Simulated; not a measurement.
Geometry optimisation, RKS B3LYP-D4/6-31G.

Input:

```yaml
crystal:
  periodic: [false, false, false]
  atoms:
    - { symbol: "N", position_ang: [-0.86541, 1.5001, 0.34995] }
    - { symbol: C, position_ang: [0.09237, 0.71287, 0.59509] }
    - { symbol: Al, position_ang: [1.51021, 0.9965, 2.00986] }
    - { symbol: F, position_ang: [1.4531, 2.35173, 2.9436] }
    - { symbol: H, position_ang: [-1.49856, 1.20358, -0.39997] }
    - { symbol: H, position_ang: [0.09935, -0.18112, -0.04119] }
    - { symbol: H, position_ang: [2.64764, -0.00079, 2.24732] }
basis:
  gaussian: { orbitals: "6-31G" }
hamiltonian:
  xc: b3lyp
  dispersion: d4
relax:
  f_tol: 0.015
  max_steps: 40
```

Launched with:

```bash
$ dft run input.yaml --threads 1 --pin off --max-ram 2048MiB --backend cpu --events-out ev --progress --plain --runs-dir out
```

Problem. Where does it end, and by what steps?

Solution. The run converged. The force dipped under the threshold on the way, but the program's further checks kept it going. Limits of this set-up: no polarisation functions. After 38 steps the energy has fallen by 0.635 eV; H7 moved furthest, 1.30 Å. Joined: N1–Al3.

| step | energy less start (eV) | largest force component (eV/Å) | accepted |
| --- | --- | --- | --- |
| 0 | 0.0000 | 2.200 | yes |
| 2 | -0.2326 | 0.121 | yes |
| 4 | -0.2318 | 0.170 | no |
| 6 | -0.2360 | 0.024 | yes |
| 8 | -0.2360 | 0.001 | yes |
| 10 | -0.2361 | 0.076 | yes |
| 12 | -0.2356 | 0.247 | no |
| 14 | -0.2365 | 0.004 | yes |
| 16 | -0.2370 | 0.173 | yes |
| 18 | -0.2393 | 0.041 | yes |
| 20 | -0.2391 | 0.669 | no |
| 22 | -0.2462 | 0.272 | yes |
| 24 | -0.2537 | 0.602 | yes |
| 26 | -0.2994 | 0.530 | yes |
| 28 | -0.3276 | 1.518 | no |
| 30 | -0.4614 | 0.469 | yes |
| 32 | -0.5513 | 1.533 | no |
| 34 | -0.6292 | 0.201 | yes |
| 36 | -0.6348 | 0.033 | yes |
| 38 | -0.6349 | 0.002 | yes |

```xyz
7
Properties=species:S:1:pos:R:3
N -0.011 1.322 0.331
C -0.169 0.138 0.872
Al 1.322 1.102 1.764
F 0.978 1.930 3.229
H -0.578 1.729 -0.417
H -0.947 -0.567 0.566
H 2.843 0.929 1.361
```

Whether the end is a true minimum wasn't checked by a vibrational analysis.

Time of the run: 2.3 min on 1 thread of Arm Neoverse N1 (shared host), peak memory 0.14 GiB.
